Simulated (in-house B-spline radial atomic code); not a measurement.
Inner levels of meitnerium as electrons are removed. A shift is the extra binding of the orbital against the neutral atom ([Rn] 5f14 6d3/2(4) 6d5/2(3) 7s2). The density at the nucleus is averaged over the nuclear charge. Computed with an all-electron radial atomic-structure program (B-spline basis): Dirac-Hartree-Fock, jj configuration that fills j = l - 1/2 first, finite nuclei.

For ions that NIST doesn't list, the configuration is carried over from the isoelectronic series.

A number in brackets counts the electrons of a j subshell.

```tsv
ion	configuration	shift of 3d5/2 (eV)	shift of 3p3/2 (eV)	shift of 3p1/2 (eV)	radius of 3d5/2 (bohr)	radius of 3p3/2 (bohr)	radius of 3p1/2 (bohr)	Σ<r²> (bohr²)	change of density at nucleus (bohr⁻³)
Mt49+	[Kr] 4d10 4f14	1938.42	1928.83	1945.09	0.11402	0.12618	0.10365	2.7188	-86925
Mt50+	[Kr] 4d10 4f5/2(6) 4f7/2(7)	2038.5	2029.05	2047.76	0.11394	0.12611	0.10363	2.6175	-84743.2
Mt51+	[Kr] 4d10 4f5/2(6) 4f7/2(6)	2139.87	2130.54	2151.82	0.11385	0.12604	0.10361	2.5191	-82497
Mt52+	[Kr] 4d10 4f5/2(6) 4f7/2(5)	?	?	?	?	?	?	?	?
Mt53+	[Kr] 4d10 4f5/2(6) 4f7/2(4)	2346.46	2337.3	2364.07	0.11366	0.12589	0.10357	2.3301	-77811.2
Mt54+	[Kr] 4d10 4f5/2(6) 4f7/2(3)	2451.66	2442.55	2472.25	0.11356	0.12581	0.10355	2.2394	-75371.6
Mt55+	[Kr] 4d10 4f5/2(6) 4f7/2(2)	2558.13	2549.04	2581.79	0.11346	0.12573	0.10352	2.1511	-72867.4
Mt56+	[Kr] 4d10 4f5/2(6) 4f7/2(1)	2665.85	2656.77	2692.69	0.11336	0.12564	0.1035	2.0651	-70298.6
Mt57+	[Kr] 4d10 4f5/2(6)	2774.82	2765.73	2804.94	0.11325	0.12555	0.10347	1.9813	-67665.2
Mt58+	[Kr] 4d10 4f5/2(5)	2889.55	2878.83	2918.69	0.11317	0.12547	0.10342	1.9015	-64798.9
Mt59+	[Kr] 4d10 4f5/2(4)	3005.61	2993.2	3033.75	0.11308	0.12538	0.10337	1.8237	-61864.7
Mt60+	[Kr] 4d10 4f5/2(3)	3123.02	3108.83	3150.12	0.11299	0.12528	0.10332	1.7478	-58862.9
Mt61+	[Kr] 4d10 4f5/2(2)	?	?	?	?	?	?	?	?
Mt62+	[Kr] 4d10 4f5/2(1)	3361.82	3343.85	3386.75	0.11281	0.12509	0.10321	1.6016	-52654.7
Mt63+	[Kr] 4d10	3483.21	3463.22	3507.01	0.11271	0.12499	0.10315	1.5312	-49448.3
Mt64+	[Kr] 4d3/2(4) 4d5/2(5)	3595.52	3574.54	3622.48	0.11272	0.12486	0.10308	1.4485	-45428.6
Mt65+	[Kr] 4d3/2(4) 4d5/2(4)	3708.73	3686.7	3738.87	0.1126	0.12474	0.10301	1.3672	-41348.8
Mt66+	[Kr] 4d3/2(4) 4d5/2(3)	3822.83	3799.7	3856.19	0.11249	0.12461	0.10294	1.2872	-37208.3
Mt67+	[Kr] 4d3/2(4) 4d5/2(2)	?	?	?	?	?	?	?	?
Mt68+	[Kr] 4d3/2(4) 4d5/2(1)	4053.65	4028.24	4093.59	0.11224	0.12434	0.1028	1.1312	-28747
Mt69+	[Kr] 4d3/2(4)	4170.38	4143.77	4213.68	0.11212	0.12421	0.10272	1.0552	-24425.8
Mt70+	[Kr] 4d3/2(3)	4293.18	4263.6	4337.03	0.11197	0.12407	0.10264	0.98438	-19537.3
Mt71+	[Kr] 4d3/2(2)	4416.9	4384.3	4461.33	0.11183	0.12393	0.10256	0.91473	-14581.2
Mt72+	[Kr] 4d3/2(1)	4541.55	4505.88	4586.56	0.11168	0.12379	0.10248	0.84624	-9557.5
```

**Question.** Fill in the row of Mt52+.

**Answer.** shift of 3d5/2 (eV): 2242.53; shift of 3p3/2 (eV): 2233.29; shift of 3p1/2 (eV): 2257.26; radius of 3d5/2 (bohr): 0.11375; radius of 3p3/2 (bohr): 0.12596; radius of 3p1/2 (bohr): 0.10359; Σ<r²> (bohr²): 2.4233; change of density at nucleus (bohr⁻³): -80186.5.

**Question.** Fill in the row of Mt61+.

**Answer.** shift of 3d5/2 (eV): 3241.76; shift of 3p3/2 (eV): 3225.71; shift of 3p1/2 (eV): 3267.79; radius of 3d5/2 (bohr): 0.1129; radius of 3p3/2 (bohr): 0.12519; radius of 3p1/2 (bohr): 0.10326; Σ<r²> (bohr²): 1.6738; change of density at nucleus (bohr⁻³): -55792.8.

**Question.** Fill in the row of Mt67+.

**Answer.** shift of 3d5/2 (eV): 3937.8; shift of 3p3/2 (eV): 3913.55; shift of 3p1/2 (eV): 3974.43; radius of 3d5/2 (bohr): 0.11237; radius of 3p3/2 (bohr): 0.12447; radius of 3p1/2 (bohr): 0.10287; Σ<r²> (bohr²): 1.2086; change of density at nucleus (bohr⁻³): -33007.8.

Cost: 25 timed runs behind this needed 0.31 to 3.2 s of wall time each (median 0.57 s), on one thread (processor not recorded).
